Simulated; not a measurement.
Species: Cm. Configuration: [Rn] 5f7 6d1 7s2. Method: scalar-relativistic Kohn-Sham, PBE, spin-unpolarised, spherical densities, finite nucleus; Fermi nuclear charge, rms radius 5.8153 fm; computed with a radial shooting solver on a logarithmic mesh with Libxc functionals.

Radial electron density D(r) = 4 pi r^2 rho(r):

r (bohr)   D(r) (e/bohr)
0.0005249          11.96
0.0007229          18.30
0.0009955          27.51
0.001371           40.46
0.001888           57.80
0.0026             79.41
0.003581           103.5
0.004931           125.6
0.006791           139.1
0.009352           138.6
0.01288            127.5
0.01774            124.0
0.02442            147.4
0.03363            183.9
0.04632            185.0
0.06379            154.4
0.08714            165.5
0.12               183.1
0.1653             130.5
0.2276             124.7
0.3134             126.2
0.4316             64.02
0.5944             45.41
0.8186             34.13
1.127              18.53
1.552              10.52
2.138              4.333
2.944              1.617
4.054             0.7750
5.583             0.2539
7.689            0.03942
10.59           0.002482

D(r) has 4 maxima, at r = 0.00784, 0.0398, 0.112, 0.274 bohr, and minima at 0.0161, 0.0702, 0.195 bohr, inside which lie 1.82, 10.78, 30.15 electrons.

The calculation behind this needed 0.21 s (wall time) on one thread (processor not recorded).
